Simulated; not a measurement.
`B[SiH](C)Cl` → `BCl` + `C[SiH]`  (silylene formation by 1,1-elimination)

Calculated with an electronic-structure code (gas phase, PBE0-D4/def2-TZVP geometries, no zero-point term in ΔE). CCSD(T)/CBS is the MP2 limit (def2-TZVPP, def2-QZVPP) plus CCSD(T) − MP2 in def2-TZVPP, frozen cores. This one scheme is used for every species. DFT in def2-TZVPP.

```json
{"level": "r2SCAN-D4", "ΔE (kJ/mol)": "232.5"}
{"level": "PBE0", "ΔE (kJ/mol)": "218.8"}
```

Question: What does CCSD(T)/CBS give? (Best estimate.)

Answer: The calculation gave: +214.9 kJ/mol. The listed levels differ from it by 17.6, 3.9 kJ/mol.

Largest T1 diagnostic among the species: 0.012.

From PBE to PBE0 (25 % exact exchange), in def2-TZVPP and without D4, ΔE moves by +12.0 kJ/mol. The D4 term adds +14.3 kJ/mol with B3LYP and +7.9 kJ/mol with PBE0; it sums over pairs of atoms, weighted by their polarisabilities, and B3LYP, whose exchange is more repulsive, gets the larger term.

B3LYP here is the variant with VWN-RPA as its local correlation; programs differ in this.

CCSD(T)/CBS has its own doubt, a few kJ/mol and more with outer-core shells, so smaller differences from it don't rank the levels.

Wall times of runs on species here (4 to 10 atoms): PBE0-D4/def2-TZVPP single point (3 runs), 0.55 to 4.1 s each; CCSD(T)/def2-QZVPP single point (2 runs), 6.5 s to 3.9 min each. They ran on 2 threads of Arm Neoverse V2 (where recorded). Some hosts were shared, and the program was a development build.
